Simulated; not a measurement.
Consider the substitution at a C–C bond: `CCCCCCCCO` + `[NH2][GeH3]` → `OC[NH][GeH3]` + `CCCCCCC`.

Gas-phase electronic energies from the program, PBE0-D4/def2-TZVP geometries. CBS: MP2 limit from def2 TZ/QZ plus the TZ coupled-cluster correction, frozen cores. Functionals use def2-TZVPP. B3LYP here is the variant with VWN-RPA as its local correlation; programs differ in this. For Ge outer-core shells are correlated without core-valence functions, which leaves a few kJ/mol of doubt a bond. Scalar relativity is left out up to krypton. Each species was taken in one conformer, which may not be the lowest.

```tsv
level	ΔE (kJ/mol)	difference from CCSD(T)/CBS
PBE-D4	-2.4	-4.0
r2SCAN-D4	-2.2	-3.8
B3LYP-D4	-3.8	-5.4
ωB97X-V	-0.8	-2.4
PBE	-5.5	-7.1
r2SCAN	-3.8	-5.4
PBE0	-4.1	-5.7
CCSD/def2-TZVPP	0.1	-1.5
SCS-MP2/def2-QZVPP	-0.2	-1.8
HF/CBS(def2)	-9.5	-11.1
CCSD(T)/CBS	1.6	0
```

Largest T1 diagnostic among the species: 0.011.

The D4 term adds +4.2 kJ/mol with B3LYP and +3.0 kJ/mol with PBE0; it sums over pairs of atoms, weighted by their polarisabilities, and B3LYP, whose exchange is more repulsive, gets the larger term. In def2-TZVPP, CCSD(T) changes the Hartree–Fock value by +10.9 kJ/mol (the triples alone add +1.0 kJ/mol) and MP2 changes it by +11.3 kJ/mol.

CCSD(T)/CBS has its own doubt, a few kJ/mol and more with outer-core shells, so smaller differences from it don't rank the levels.

Wall-clock times of runs on species here (7 to 27 atoms): PBE0-D4/def2-TZVPP single point (4 runs), 1.4 to 6 s each on 2 to 4 threads, plus one NVIDIA H100 GPU for 2 of the runs; CCSD(T)/def2-TZVPP single point (4 runs), 16 s to 3.1 min each on 2 to 4 threads, plus one NVIDIA H100 GPU for 2 of the runs. They ran on AMD EPYC 7R13 or Arm Neoverse V1 (where recorded). Some hosts and some GPUs were shared, and the program was a development build.
